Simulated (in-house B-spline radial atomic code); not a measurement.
## PBE hybrid excitations of No2+

Method: PBE hybrid with 0.3 exact exchange. Computed with an all-electron radial atomic-structure program (B-spline basis): linear response of the closed shell [Rn] 5f14 with the functional's adiabatic kernel; scalar-relativistic (spin-free one-electron X2C), finite nucleus, no spin-orbit coupling, no double excitations, S, P, D and F terms only; shells from n = 4 respond. Only terms of natural parity with L up to 3 were computed.

Spin-orbit coupling is strong here, so these LS terms don't match observed levels.

Command:
```bash
python run_td.py task.json out
```
Settings (radii: box in bohr, nucleus in fm):
```
Z                        102
electrons                100
configuration            [Rn] 5f14
hamiltonian              x2c
method                   pbeh
box_radius               29.48
exact_exchange_fraction  0.3
rms_radius               5.89892
intervals                72
```

Run time, properties included: 5.7 s on 1 thread of AMD EPYC 9R45 96-Core Processor (Zen 5) (shared host).

The lowest states, in the order of their Tamm-Dancoff energies; the method's threshold (minus the highest occupied level) is 23.427 eV. Labels give the largest channel, * marks a mixed state, and oscillator strengths are full-response dipole values. Semilocal kernels can invert the small singlet-triplet splittings of Rydberg terms. Energies in eV:

```json
{"state": "5f → 7s 3F", "full response": "?", "Tamm-Dancoff": "?", "oscillator strength": "-"}
{"state": "5f → 7s 1F", "full response": "5.858", "Tamm-Dancoff": "5.862", "oscillator strength": "-"}
{"state": "5f → 6d 3P", "full response": "7.633", "Tamm-Dancoff": "7.728", "oscillator strength": "-"}
{"state": "5f → 6d 3F", "full response": "8.245", "Tamm-Dancoff": "8.285", "oscillator strength": "-"}
{"state": "5f → 6d 1F", "full response": "8.771", "Tamm-Dancoff": "8.780", "oscillator strength": "-"}
{"state": "5f → 6d 1P", "full response": "9.699", "Tamm-Dancoff": "10.100", "oscillator strength": "0.285"}
{"state": "5f → 7p 3D", "full response": "11.706", "Tamm-Dancoff": "11.712", "oscillator strength": "-"}
{"state": "5f → 7p 1D", "full response": "11.928", "Tamm-Dancoff": "11.940", "oscillator strength": "-"}
{"state": "5f → 8s 3F", "full response": "15.989", "Tamm-Dancoff": "15.991", "oscillator strength": "-"}
{"state": "5f → 8s 1F", "full response": "16.025", "Tamm-Dancoff": "16.025", "oscillator strength": "-"}
{"state": "5f → 7d 3P", "full response": "?", "Tamm-Dancoff": "?", "oscillator strength": "-"}
{"state": "5f → 7d 3F", "full response": "17.222", "Tamm-Dancoff": "17.227", "oscillator strength": "-"}
{"state": "5f → 7d 1F", "full response": "17.305", "Tamm-Dancoff": "17.306", "oscillator strength": "-"}
{"state": "5f → 7d 1P", "full response": "17.406", "Tamm-Dancoff": "17.456", "oscillator strength": "0.00293"}
{"state": "5f → 8p 3D", "full response": "17.830", "Tamm-Dancoff": "17.831", "oscillator strength": "-"}
{"state": "5f → 8p 1D", "full response": "17.891", "Tamm-Dancoff": "17.894", "oscillator strength": "-"}
```

(1) Where does 5f → 7s 3F lie?

(2) Where does 5f → 7d 3P lie?

(3) How large is the singlet-triplet splitting of 5f → 7s (F terms) in Tamm-Dancoff?

(4) What polarisabilities and dispersion coefficient does the method give?

## Answers

(1) At 5.701 eV in full response, 5.711 eV in Tamm-Dancoff.

(2) At 17.110 eV in full response, 17.121 eV in Tamm-Dancoff.

(3) 0.151 eV, from the unrounded values.

(4) Dipole 8.406 bohr³, quadrupole 20.2 bohr⁵, C6 59.64 hartree·bohr⁶ for two such species.
